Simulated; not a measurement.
Reactions of `[NH2][Sc]([NH2])[O][SiH3]`.

Gas-phase electronic energies from the program, PBE0-D4/def2-TZVP geometries. CCSD(T)/CBS adds triple-zeta CCSD(T) − MP2 to the extrapolated MP2 energy (def2 sets, frozen cores). This one scheme is used for every species. Functionals use def2-TZVPP. Elements past krypton have def2 core potentials. For Br, Ga, In, Nb, Sc outer-core shells are correlated without core-valence functions, which leaves a few kJ/mol of doubt a bond. Scalar relativity is left out up to krypton. Each species was taken in one conformer, which may not be the lowest.

```tsv
reaction	CCSD(T)/CBS(def2) (kcal/mol)
`[NH2][Sc]([NH2])[O][SiH3]` + H₂O → `[NH2][Sc]([NH2])[OH]` + `O[SiH3]`	7.9
`[NH2][Sc]([NH2])[O][SiH3]` + `CC(N)S` → `CC(S)N[SiH3]` + `[NH2][Sc]([NH2])[OH]`	?
`[NH2][Sc]([NH2])[O][SiH3]` + `NCS` → `[SiH3]NCS` + `[NH2][Sc]([NH2])[OH]`	15.6
`[NH2][Sc]([NH2])[O][SiH3]` + `[NH]=[Nb]([NH2])([NH2])[OH]` → `[NH2][Sc]([OH])[O][SiH3]` + `[NH]=[Nb]([NH2])([NH2])[NH2]`	-4.1
`[NH2][Sc]([NH2])[O][SiH3]` + `[OH][In]([Cl])[Cl]` → `[SiH3][O][In]([Cl])[Cl]` + `[NH2][Sc]([NH2])[OH]`	3.5
`[NH2][Sc]([NH2])[O][SiH3]` + H–F → `[NH2][Sc]([NH2])[F]` + `O[SiH3]`	?
`[NH2][Sc]([NH2])[O][SiH3]` + NH₃ → `[NH2][Sc]([NH2])[NH2]` + `O[SiH3]`	?
`[NH2][Sc]([NH2])[O][SiH3]` + H₂O → `[NH2][Sc]([OH])[O][SiH3]` + NH₃	-17.7
`[NH2][Sc]([NH2])[O][SiH3]` + CH₄ → `[CH3][Sc]([NH2])[NH2]` + `O[SiH3]`	55.4
`[NH2][Sc]([NH2])[O][SiH3]` + `[OH][Ga]([Br])[O][SiH3]` → `[NH2][Sc]([O][SiH3])[O][SiH3]` + `[NH2][Ga]([OH])[Br]`	-17.3
```

**Question.** Fill in the missing values. (Estimate.)

**Answer.** The calculation gave: `[NH2][Sc]([NH2])[O][SiH3]` + `CC(N)S` → `CC(S)N[SiH3]` + `[NH2][Sc]([NH2])[OH]`: +14.4 kcal/mol; `[NH2][Sc]([NH2])[O][SiH3]` + H–F → `[NH2][Sc]([NH2])[F]` + `O[SiH3]`: -4.6 kcal/mol; `[NH2][Sc]([NH2])[O][SiH3]` + NH₃ → `[NH2][Sc]([NH2])[NH2]` + `O[SiH3]`: +26.4 kcal/mol.

Largest T1 diagnostic: 0.020, for `[NH]=[Nb]([NH2])([NH2])[NH2]`.

Wall times of runs on species here (2 to 14 atoms): PBE0-D4/def2-TZVPP single point (22 runs), 0.15 to 8.5 s each on 2 to 4 threads, plus one NVIDIA H100 GPU for 3 of the runs; PBE0-D4/def2-TZVP vibrational analysis (20 runs), 0.8 s to 3.7 min each on 2 to 4 threads, plus one NVIDIA H100 GPU for 4 of the runs. They ran on various AMD EPYC, Arm Neoverse and Intel Xeon processors (where recorded). Some hosts and some GPUs were shared with other jobs. The program was a development build.
